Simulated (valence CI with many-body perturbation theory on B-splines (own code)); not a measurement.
## Md28+: calculated level list

Level of theory: valence CI with perturbative core correlation (CI+MBPT): five valence electrons over a frozen Dirac-Fock core [Xe] 4f14, radial functions for each j: 7 s, 7 p, 8 d, 6 f, 4 g, 1 h, with the one-electron correlation potential Σ1 (screened to all orders), the two-electron term Σ2, the three-electron term Σ3, Breit, model QED; selected single and double excitations, second order for the rest (own B-spline code, finite nucleus).

The last digits are not significant, and no measured levels were compared; by estimate large intervals hold to a few tenths of a per cent, small ones and those within an open d or f shell to about a per cent. Among the levels kept, up to 290 cm⁻¹ of a level comes from second order outside the variational space, and about a tenth of that is noise between levels of different J, which matters for small intervals. Only levels of the ground parity were solved; by the run's estimate the other parity begins above the list, which can be wrong where configurations are misplaced.

Levels 1 to 32 of 32, with energies above the lowest level, (5d3/2^4 5d5/2) J=5/2. "Leading %" is the weight of the configuration and term that name the level; weights of strongly mixed levels are sums over their largest components and can fall short. In the jj column 3d3/2^4 stands for four electrons in 3d with j = 3/2. Lifetimes count E1, E2, E3, M1 and M2 decay at the calculated energies, and are blank where another channel may lead or the interval is too uncertain; long ones can be off by a factor of two.

| No. | Configuration | Term | J | E (cm⁻¹) | Leading % | Lifetime | g | Leading jj |
| --- | --- | --- | --- | --- | --- | --- | --- | --- |
| 1 | 5d5 | 2D | 5/2 | 0 | 25 |  | 1.281 | 5d3/2^4 5d5/2 (97 %) |
| 2 | 5d5 | 6S | 5/2 | 130720 | 35 | 13.6 μs | 1.343 | 5d3/2^3 5d5/2^2 (95 %) |
| 3 | 5d5 | 4G | 7/2 | 155790 | 31 | 27.7 μs | 1.174 | 5d3/2^3 5d5/2^2 (99 %) |
| 4 | 5d5 | 4D | 3/2 | 158850 | 39 | 12.7 μs | 1.153 | 5d3/2^3 5d5/2^2 (99 %) |
| 5 | 5d5 | 2H | 11/2 | 161990 | 44 |  | 1.105 | 5d3/2^3 5d5/2^2 (99 %) |
| 6 | 5d5 | 2G | 9/2 | 170810 | 33 | 9.21 ms | 1.139 | 5d3/2^3 5d5/2^2 (98 %) |
| 7 | 5d5 | 2D | 5/2 | 177510 | 35 | 433 μs | 1.130 | 5d3/2^3 5d5/2^2 (96 %) |
| 8 | 5d5 | 4P | 1/2 | 184300 | 38 | 1.83 ms | 1.763 | 5d3/2^3 5d5/2^2 (94 %) |
| 9 | 5d5 | 2F | 7/2 | 186750 | 40 | 648 μs | 1.070 | 5d3/2^3 5d5/2^2 (98 %) |
| 10 | 5d5 | 2D | 3/2 | 221990 | 62 | 124 μs | 0.799 | 5d3/2^3 5d5/2^2 (93 %) |
| 11 | 5d5 | 6S | 5/2 | 284810 | 36 | 6.46 μs | 1.325 | 5d3/2^2 5d5/2^3 (94 %) |
| 12 | 5d5 | 4D | 7/2 | 303300 | 52 | 11.5 μs | 1.216 | 5d3/2^2 5d5/2^3 (99 %) |
| 13 | 5d5 | 4G | 11/2 | 307480 | 50 | 17.1 μs | 1.097 | 5d3/2^2 5d5/2^3 (99 %) |
| 14 | 5d5 | 4G | 9/2 | 310150 | 63 | 17.2 μs | 1.148 | 5d3/2^2 5d5/2^3 (98 %) |
| 15 | 5d5 | 4D | 1/2 | 316400 | 78 | 9.24 μs | 0.459 | 5d3/2^2 5d5/2^3 (98 %) |
| 16 | 5d5 | 2I | 13/2 | 320820 | 100 | 83.3 μs | 1.074 | 5d3/2^2 5d5/2^3 (100 %) |
| 17 | 5d5 | 4P | 3/2 | 321990 | 53 | 6.59 μs | 1.171 | 5d3/2^2 5d5/2^3 (98 %) |
| 18 | 5d5 | 2F | 5/2 | 323580 | 42 | 11.9 μs | 1.020 | 5d3/2^2 5d5/2^3 (98 %) |
| 19 | 5d5 | 2H | 9/2 | 337560 | 52 | 9.97 μs | 1.110 | 5d3/2^2 5d5/2^3 (99 %) |
| 20 | 5d5 | 2G | 7/2 | 341000 | 61 | 33.1 μs | 0.990 | 5d3/2^2 5d5/2^3 (99 %) |
| 21 | 5d5 | 4F | 5/2 | 343340 | 65 | 9.59 μs | 1.056 | 5d3/2^2 5d5/2^3 (98 %) |
| 22 | 5d5 | 2D | 3/2 | 344490 | 83 | 23.9 μs | 0.866 | 5d3/2^2 5d5/2^3 (93 %) |
| 23 | 5d5 | 4P | 1/2 | 356440 | 46 | 12.9 μs | 1.760 | 5d3/2^2 5d5/2^3 (90 %) |
| 24 | 5d5 | 2G | 7/2 | 359100 | 48 | 18.4 μs | 1.037 | 5d3/2^2 5d5/2^3 (97 %) |
| 25 | 5d5 | 2G | 9/2 | 376320 | 80 | 33.2 μs | 1.106 | 5d3/2^2 5d5/2^3 (98 %) |
| 26 | 5d5 | 2P | 3/2 | 403580 | 74 | 30.7 μs | 1.188 | 5d3/2^2 5d5/2^3 (98 %) |
| 27 | 5d5 | 2D | 5/2 | 413040 | 80 | 17.7 μs | 1.189 | 5d3/2^2 5d5/2^3 (95 %) |
| 28 | 5d5 | 4P | 5/2 | 461920 | 34 | 4.14 μs | 1.245 | 5d3/2 5d5/2^4 (96 %) |
| 29 | 5d5 | 2F | 7/2 | 481270 | 29 | 6.03 μs | 1.190 | 5d3/2 5d5/2^4 (99 %) |
| 30 | 5d5 | 4D | 3/2 | 486120 | 31 | 4.87 μs | 1.008 | 5d3/2 5d5/2^4 (98 %) |
| 31 | 5d5 | 2H | 11/2 | 487860 | 55 | 7.61 μs | 1.077 | 5d3/2 5d5/2^4 (99 %) |
| 32 | 5d5 | 2G | 9/2 | 499570 | 51 | 8.49 μs | 1.120 | 5d3/2 5d5/2^4 (98 %) |

The ionisation energy to 5d4 3P_0 of the next ion comes out as 829.33 eV (NIST: 828 ± 4 eV (theoretical)). All 32 levels together are meant to be complete up to 508020 cm⁻¹.

Cost: the calculation behind this took 4.7 min on one thread of Arm Neoverse N1. The host was shared with other jobs.
